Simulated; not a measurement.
Calculated with an electronic-structure code (gas phase, PBE0-D4/def2-TZVP geometries, no zero-point term in ΔE). CBS: MP2 limit from def2 TZ/QZ plus the TZ coupled-cluster correction, frozen cores. This one scheme is used for every species. Functionals use def2-TZVPP. B3LYP here is the variant with VWN-RPA as its local correlation; programs differ in this. Each species was taken in one conformer, which may not be the lowest.

Reaction (substitution at a C–Si bond): `[SiH3][SiH2]CS` + H–F → `FCS` + disilane

`[SiH3][SiH2]CS`:

```xyz
12

Si   -2.098   -0.342   -0.376
Si    0.235   -0.285   -0.598
C     1.063    0.307    0.986
S     2.864    0.418    0.816
H    -2.736   -0.807   -1.637
H    -2.489   -1.268    0.722
H    -2.621    1.013   -0.052
H     0.752   -1.635   -0.945
H     0.604    0.654   -1.696
H     0.650    1.257    1.334
H     0.892   -0.429    1.776
H     2.884    1.117   -0.330
```

H–F:

```xyz
2

F    -0.036   -0.419   -0.187
H     0.036    0.419    0.187
```

`FCS`:

Z-matrix (Å, degrees):
```
C
S 1 1.789
F 1 1.375 2 113.1
H 1 1.090 2 110.8 3 121.5
H 1 1.092 2 106.3 3 -118.9
H 2 1.342 1 96.6 3 -76.4
```

`[SiH3][SiH3]`:

Cartesian coordinates in Å:
```
Si 0.579 -0.350 0.953
Si -0.579 0.350 -0.953
H -0.304 -1.178 1.818
H 1.764 -1.163 0.567
H 1.044 0.827 1.735
H -1.766 1.160 -0.567
H -1.041 -0.827 -1.737
H 0.303 1.181 -1.817
```

(1) Is it downhill or uphill in electronic energy at CCSD(T)/CBS, and by how much? (An estimate is asked.)

(2) What do these levels give: r2SCAN-D4, PBE0-D4, ωB97X-V, ωB97M-V, PBE, r2SCAN, PBE0, B3LYP, MP2/def2-TZVPP, SCS-MP2/def2-TZVPP, CCSD/def2-TZVPP, SCS-MP2/def2-QZVPP? (Estimate.)

Largest T1 diagnostic among the species: 0.013.

## Answers

(1) The program gave: Uphill: ΔE = +19.5 kcal/mol.

(2) The calculation gave: r2SCAN-D4 15.5, PBE0-D4 17.3, ωB97X-V 14.9, ωB97M-V 16.3, PBE 14.2, r2SCAN 15.0, PBE0 15.7, B3LYP 12.5, MP2/def2-TZVPP 21.1, SCS-MP2/def2-TZVPP 18.2, CCSD/def2-TZVPP 17.3, SCS-MP2/def2-QZVPP 19.1 kcal/mol.

From PBE to PBE0 (25 % exact exchange), in def2-TZVPP and without D4, ΔE moves by +1.5 kcal/mol. In def2-TZVPP, CCSD(T) changes the Hartree–Fock value by +6.5 kcal/mol (the triples alone add +0.7 kcal/mol) and MP2 changes it by +9.6 kcal/mol.

Wall-clock times of runs on species here (2 to 12 atoms): CCSD(T)/def2-QZVPP single point, 0.75 s on 2 threads; r2SCAN-D4/def2-TZVPP single point (4 runs), 0.5 to 2.8 s each on 2 to 4 threads; B97M-V/def2-TZVPP single point (3 runs), 0.45 to 4.9 s each on 2 threads; wB97M-V/def2-TZVPP single point (4 runs), 0.55 to 6.5 s each on 2 to 4 threads; PBE0-D4/def2-TZVP relaxation (4 runs), 0.76 to 14 s each on 2 to 4 threads; PBE0-D4/def2-TZVP vibrational analysis (3 runs), 1.2 to 38 s each on 2 threads. They ran on Arm Neoverse V1 or Intel Xeon Platinum 8581C (where recorded). Some hosts were shared, and the program was a development build.
